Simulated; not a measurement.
The first iterations of a band of CH2BF2N (7 atoms, charge 0, multiplicity 1).

All numbers below come from RHF/6-31G* in the program.

* movable images: 7
* climbing image: yes
* spring: 5.0 eV/Å²
* optimiser: quadratic models (default)
* start path: through a guess of the saddle point
* force threshold: 0.05 eV/Å
* iteration limit: 60
* end points: relaxed

Initial state:

```xyz
7
Properties=species:S:1:pos:R:3
C -0.750 0.250 0.952
N 0.346 0.231 0.368
B 0.811 -0.223 -0.885
F 1.293 -1.437 -1.031
F 0.867 0.580 -1.922
H -1.671 -0.138 0.528
H -0.835 0.669 1.945
```

Final state:

```xyz
7
Properties=species:S:1:pos:R:3
C -1.130 -0.176 1.126
N -0.154 0.443 0.448
B 0.606 -0.040 -0.672
F 0.395 -1.226 -1.173
F 1.527 0.723 -1.201
H -1.252 -1.156 0.657
H 0.070 1.364 0.770
```

| iteration | highest image above the first end (eV) | largest band force component (eV/Å) |
| --- | --- | --- |
| 1 | 5.343 | 6.992 |
| 2 | 4.879 | 4.124 |
| 3 | 4.610 | 4.737 |
| 4 | 4.161 | 3.200 |

Q: Does the band converge within its limit, and where does its top end?

A: It converged. It ended after 13 iterations with the highest image 4.416 eV above the first end. Neighbouring images differ by up to 2.5 eV, so the band resolves the path poorly. A vibrational analysis at the climbing image gives 2 clearly imaginary modes (2648i, 69i cm⁻¹): a point of higher order, so a lower path passes nearby. The orbitals stay closed-shell, which can raise the energy where a bond breaks towards radicals; this wasn't checked here.

Run time: 48 s on 1 thread of AMD EPYC 9R45 (Zen 5) (shared host), peak memory 0.15 GiB.
